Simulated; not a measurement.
Ideal-gas functions of F3H3SSi2, SMILES `F[SiH2]S[SiH](F)F` at 500 K and 1 bar, from a frequency run at PBE0-D4/def2-TZVP.

Molar mass 148.26 g/mol, point group C1 (symmetry number 1), electronic degeneracy 1, moments of inertia 172.716, 420.52, 472.016 u Å². Harmonic wavenumbers (cm⁻¹, unscaled): 32, 49, 106, 198, 248, 286, 358, 499, 536, 616, 746, 814, 828, 868, 882, 928, 950, 960, 2265, 2280, 2305.

Use S(trans) = R[1.5 ln M + 2.5 ln T − 1.1517]; rotational temperatures θ = 24.2544 K / I; S(rot) = R[ln(√π/σ · √(T³/θAθBθC)) + 1.5]; for each mode x = 1.438777 ν̃/T, S = R[x/(eˣ − 1) − ln(1 − e⁻ˣ)] and H = RT x/(eˣ − 1); 1 cm⁻¹ = 0.0119627 kJ/mol; R = 8.31446 J/(mol·K).

By hand: the entropy, in J/(mol·K).

Translation 181.9. Rotation: θ = 0.1404, 0.0577, 0.0514 K, giving 127.1. Vibration, mode by mode: 28.15, 24.61, 18.22, 13.10, 11.29, 10.17, 8.43, 5.99, 5.49, 4.56, 3.40, 2.91, 2.82, 2.58, 2.50, 2.25, 2.14, 2.09, 0.09, 0.09, 0.08, in all 150.9. Electronic 0.0. Sum 459.9 J/(mol·K).

By hand: H − E and G − E in kJ/mol, counted from the electronic energy.

Zero-point energy ½ × 16754 × 0.0119627 = 100.2; thermal vibration 35.1; translation, rotation and pV give 4 RT = 16.6. H − E = 151.9 kJ/mol, and G − E = 151.9 − 500 × 459.9/1000 = -78.0 kJ/mol.

Vibration gives 33 % of the entropy, 71.0 J/(mol·K) of it from the modes under 150 cm⁻¹: soft modes count most, and the harmonic formula is weakest for them. The sum counts one conformer and one mirror image; others add a mixing term.

Wall-clock times of runs on this molecule (9 atoms): PBE0-D4/def2-TZVP relaxation, 59 s; PBE0-D4/def2-TZVP vibrational analysis, 2.4 min. They ran on 4 threads (processor not recorded). The program was a development build.
